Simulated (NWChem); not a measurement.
System: Al2H6; SMILES of its parts [AlH3].[AlH3]

```xyz
8

Al     1.3158     0.0000    -0.0428
Al    -1.3158     0.0000    -0.0428
H      0.0000     1.1491    -0.0428
H      2.0025     0.0000     1.3795
H      2.0025     0.0000    -1.4652
H      0.0000    -1.1491    -0.0428
H     -2.0025     0.0000     1.3795
H     -2.0025     0.0000    -1.4652
```
Atoms are numbered in this order, from 1.

STO-3G and 3-21G are far too small for this property and stand as cheap habits. Structure relaxed at the B3LYP/6-31G* (spherical d) level.

**Question.** Give the principal values of the shielding tensors (ppm) of Al1 from Hartree-Fock/STO-3G, GIAO (NWChem), with their diamagnetic and paramagnetic parts as GIAO splits them.

**Answer.** 
```tsv
atom	σ11	σ22	σ33	isotropic	diamagnetic	paramagnetic
Al1	455.0	534.0	594.2	527.7	781.8	-254.1
```
